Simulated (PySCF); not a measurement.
Rn⁶⁸⁺ (radon, charge +68): Hartree-Fock from Schrödinger to Dirac-Coulomb-Breit

Occupied: 1s1/2, 2s1/2, 2p1/2, 2p3/2, 3s1/2, 3p1/2, 3p3/2. Hartree-Fock calculated with PySCF 2.14 in an even-tempered Gaussian basis (19 s from 11 bohr⁻², ratio 2.3; 17 p from 13 bohr⁻², ratio 2.3), Gaussian nucleus throughout. NR is non-relativistic, sf-X2C the spin-free one-electron X2C Hamiltonian, X2C adds the bare one-electron spin-orbit term, X2C-SNSO screens it by Boettger's factors, DC is four-component Dirac-Coulomb, and the Gaunt and Breit terms are added at first order (total energies over the DC spinors, levels after relaxing the spinors in that mean field). QED terms are absent. Levels marked empty are virtual spinors of this ion; the basis has s and p functions only, so 3d, which can lie below the n = 4 levels, is absent.

```csv
Hamiltonian,E (hartree)
NR,-16587.5925
sf-X2C,-18191.0929
X2C,-18244.4182
X2C-SNSO,-18241.6865
DC,-18252.6770
DC+Gaunt,-18224.8712
DC+Breit,-18227.5215
```

```tsv
level (eV)	NR	sf-X2C	X2C	X2C-SNSO	DC	DC+Gaunt	DC+Breit
1s1/2	-93379.1	-104605.2	-104554.7	-104557.3	-104708.8	-104290.9	-104321.8
2s1/2	-20431.4	-23639.8	-23624.9	-23625.7	-23649.2	-23599.7	-23603.8
2p1/2	-19934.3	-20918.8	-23020.4	-22958.4	-22976.1	-22896.3	-22903.4
2p3/2	-19934.3	-20918.8	-20141.4	-20158.4	-20175.2	-20124.4	-20131.6
3s1/2	-8302.5	-9281.9	-9277.5	-9277.7	-9283.5	-9271.4	-9272.8
3p1/2	-8087.2	-8472.9	-9020.0	-9004.2	-9008.9	-8989.0	-8991.3
3p3/2	-8087.2	-8472.9	-8265.1	-8269.6	-8273.5	-8260.5	-8262.9
4s1/2 (empty)	-4364.5	-4757.6	-4756.4	-4756.5	-4758.6	-4753.8	-4754.5
4p1/2 (empty)	-4277.9	-4450.5	-4656.1	-4650.1	-4652.0	-4644.4	-4645.4
4p3/2 (empty)	-4277.9	-4450.5	-4371.8	-4373.5	-4374.9	-4369.9	-4370.9
```

Q: How large are the two-electron picture-change error of X2C and the Breit correction in the total energy?

A: X2C-1e lies 8.2588 hartree above Dirac-Coulomb; Gaunt adds 27.8058 and the full Breit term 25.1555 hartree.

```
interval (eV)    X2C  X2C-SNSO     DC  DC+Gaunt  DC+Breit
2p3/2 − 2p1/2   2879      2800   2801      2772      2772
3p3/2 − 3p1/2  755.0     734.5  735.4     728.5     728.4
4p3/2 − 4p1/2  284.2     276.6  277.1     274.5     274.5
```

Weight of the small component: 1s1/2 0.109, 2s1/2 0.0258, 2p1/2 0.0258, 2p3/2 0.0225, 3s1/2 0.00985, 3p1/2 0.00974, 3p3/2 0.00887, 4s1/2 0.00486, 4p1/2 0.00483, 4p3/2 0.00449.

Koopmans' value for the highest occupied level at DC+Breit: 8262.9 eV, against an ionisation energy of 8260 ± 50 eV (theoretical estimate listed by NIST; NIST Atomic Spectra Database, ionization energies); the former lacks relaxation, correlation, QED and recoil.

The whole ladder took 170 s of wall time on 1 thread of Neoverse-V1 (shared host), launched as `OMP_NUM_THREADS=1 python relrun2.py TASK.json OUT` (a driver that calls PySCF for each Hamiltonian).

Dirac-Coulomb iterations, started from the X2C spinors:

```
with_ssss True, with_gaunt False, with_breit False
light speed = 137.03599967994
init E= -18088.6731832859
cycle= 1 E= -18252.670935208  delta_E= -164  |g|= 5.59  |ddm|= 0.256
cycle= 2 E= -18252.6769755393  delta_E= -0.00604  |g|= 0.0863  |ddm|= 0.0184
cycle= 3 E= -18252.6769831531  delta_E= -7.61e-06  |g|= 0.00271  |ddm|= 0.000997
cycle= 4 E= -18252.6769831617  delta_E= -8.6e-09  |g|= 1.6e-05  |ddm|= 3.03e-05
```
